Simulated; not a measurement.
The numbers below are computed, except where a source is named.
Species: S V. Configuration: [Ne] 3s2. Level of theory: scalar-relativistic Kohn-Sham, revPBE, spin-polarised, spherical densities, point nucleus (a radial shooting solver on a logarithmic mesh with Libxc functionals).

Unscreened Slater integrals over Kohn-Sham orbitals (cm^-1). They are taken over the spin-up orbitals. Empty in this configuration: 3p.

\begin{tabular}{lr}
integral & value \\ \hline
F0(3s,3s) & 134430 \\
F0(3s,2p) & 177170 \\
G1(3s,2p) & 14733 \\
F0(3s,2s) & 175410 \\
G0(3s,2s) & 11734 \\
F0(3s,3p) & 129470 \\
G1(3s,3p) & 87057 \\
F0(2p,2p) & 458250 \\
F2(2p,2p) & 212270 \\
F0(2p,2s) & 433560 \\
G1(2p,2s) & 257000 \\
F0(2p,3p) & 168350 \\
F2(2p,3p) & 32440 \\
G0(2p,3p) & 13517 \\
G2(2p,3p) & 13616 \\
F0(2s,2s) & 417270 \\
F0(2s,3p) & 166040 \\
G1(2s,3p) & 10461 \\
F0(3p,3p) & 125090 \\
F2(3p,3p) & 64296 \\
\end{tabular}

Run time: the calculation behind this needed 0.12 s of wall time on one thread (processor not recorded).
